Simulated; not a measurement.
Values are calculated unless marked as measured or tabulated.
All-electron atom: U I in [Rn] 5f3 6d3 (not the ground configuration). Level of theory: Dirac Kohn-Sham, PBE, spin-unpolarised, spherical densities, point nucleus; open shells fill j = l - 1/2 first (a radial shooting solver on a logarithmic mesh with Libxc functionals).

Spin-orbit splittings of the eigenvalues, e(l+1/2) - e(l-1/2), with zeta = 2 splitting/(2l+1) and mean radii in bohr:

shell,occ.,splitting (eV),zeta (eV),<r> j=l-1/2,<r> j=l+1/2
2p,6,3830,2553,0.04576,0.05599
3p,6,882.5,588.3,0.1382,0.1566
3d,10,178.9,71.57,0.1351,0.1405
4p,6,230.1,153.4,0.3183,0.3548
4d,10,42.28,16.91,0.3517,0.3626
4f,14,11.01,3.146,0.3521,0.3575
5p,6,54.35,36.23,0.6950,0.7740
5d,10,8.056,3.222,0.8681,0.8963
5f,3,0.7987,0.2282,1.534,1.618
6p,6,8.692,5.795,1.662,1.913
6d,3,0.3916,0.1566,3.527,3.888

The calculation behind this took 0.23 s on one thread (processor not recorded).
